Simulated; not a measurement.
Reactions of `[CH3][Sb]([CH3])[OH]`.

Calculated with an electronic-structure code (gas phase, PBE0-D4/def2-TZVP geometries, no zero-point term in ΔE). CCSD(T)/CBS adds triple-zeta CCSD(T) − MP2 to the extrapolated MP2 energy (def2 sets, frozen cores). This one scheme is used for every species. DFT in def2-TZVPP. B3LYP here is the variant with VWN-RPA as its local correlation; programs differ in this. No spin–orbit coupling; open shells (•) take unrestricted orbitals. def2 core potentials past Kr. For Ga, Nb, Sb outer-core shells are correlated without core-valence functions, which leaves a few kJ/mol of doubt a bond. Scalar relativity is left out up to krypton. One conformer a species, not always the lowest.

| reaction | MP2/CBS(def2) (kcal/mol) | B3LYP-D4 (kcal/mol) | CCSD(T)/CBS(def2) (kcal/mol) |
| --- | --- | --- | --- |
| `[CH3][Sb]([CH3])[OH]` + `[NH]=[Nb]([NH2])([F])[F]` → `[CH3][Sb]([NH2])[OH]` + `[CH3][Nb](=[NH])([F])[F]` | 20.1 | 19.8 | 19.5 |
| `[CH3][Sb]([CH3])[OH]` + `[SiH3][SiH2][CH2][GaH2]` → `[CH3][Sb]([OH])[GaH2]` + `CC[SiH2][SiH3]` | 2.3 | -2.9 | 1.0 |
| `[CH3][Sb]([CH3])[OH]` + NH₃ → `[CH3][Sb]([NH2])[OH]` + CH₄ | -5.9 | -7.0 | -5.8 |
| `[CH3][Sb]([CH3])[OH]` + H₂ → `[CH3][SbH][OH]` + CH₄ | -4.9 | -9.2 | -6.9 |
| `[CH3][Sb]([CH3])[OH]` → `[OH]`• + `[CH3][Sb][CH3]`• | 96.0 | 82.7 | 88.9 |
| `[CH3][Sb]([CH3])[OH]` + BH₃ → `[BH2][Sb]([CH3])[CH3]` + H₂O | 2.2 | 3.6 | 2.0 |
| `[CH3][Sb]([CH3])[OH]` + `CCBO` → `[CH3][SbH][OH]` + `CCB(C)O` | -2.3 | -4.9 | -3.5 |
| `[CH3][Sb]([CH3])[OH]` + H₂ → `[CH3][SbH][CH3]` + H₂O | 1.9 | 0.4 | 0.3 |
| `[CH3][Sb]([CH3])[OH]` + `N[SiH2][GaH2]` → `C[SiH](N)[GaH2]` + `[CH3][SbH][OH]` | -0.4 | -2.5 | -1.1 |
| `[CH3][Sb]([CH3])[OH]` → `[CH3][SbH][CH2]O` | 34.2 | 29.6 | 31.9 |

Largest T1 diagnostic: 0.020, for `[NH]=[Nb]([NH2])([F])[F]`.

Wall-clock times of runs on species here (2 to 14 atoms): PBE0-D4/def2-TZVPP single point (22 runs), 0.05 to 5.5 s each; B3LYP-D4/def2-TZVPP single point (22 runs), 0.1 to 9.5 s each; PBE0-D4/def2-TZVP relaxation (22 runs), 0.15 to 64 s each; PBE0-D4/def2-TZVP vibrational analysis (18 runs), 0.15 s to 4 min each; CCSD(T)/def2-TZVPP single point (22 runs), 0.1 s to 5.2 min each. They ran on 2 to 4 threads of various AMD EPYC, Arm Neoverse and Intel Xeon processors (where recorded). Some hosts were shared, and the program was a development build.
